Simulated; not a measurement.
Spin states of InCl2 ([Cl][In][Cl]). Each multiplicity (2, 4) was relaxed separately from this start (or a copy with other small noise):

```xyz
3

In     0.5426    -0.0503     0.6388
Cl     1.2743     0.3736    -1.6264
Cl    -1.8169    -0.3233     0.9876
```

Charge 0. Energies are electronic, without zero-point terms. Only these multiplicities were tried. The multiplicity alone is fixed; the spatial state is the one that the search reached.

Task: Which multiplicity is lowest with PBE0/def2-TZVP with def2 ECPs (unrestricted), and by how much?

Result: Doublet < quartet. The doublet lies lowest; the quartet follows 104.8 kcal/mol above it.

```csv
state,ΔE (kcal/mol),<S²>,point group,bonding,Hessian
doublet,0.0,0.75,C2v,"same bonds, bent, 120°",minimum
quartet,104.8,3.76,C2v,"same bonds, bent, 64°, with the ligands Cl···Cl only 2.67 Å apart",minimum
```

- doublet: distances In1–Cl2 2.353 Å, In1–Cl3 2.353 Å; angles at In1 120°.
- quartet: distances In1–Cl2 2.509 Å, In1–Cl3 2.509 Å; angles at In1 64°.

Spin–orbit coupling is left out, which matters for heavy atoms.
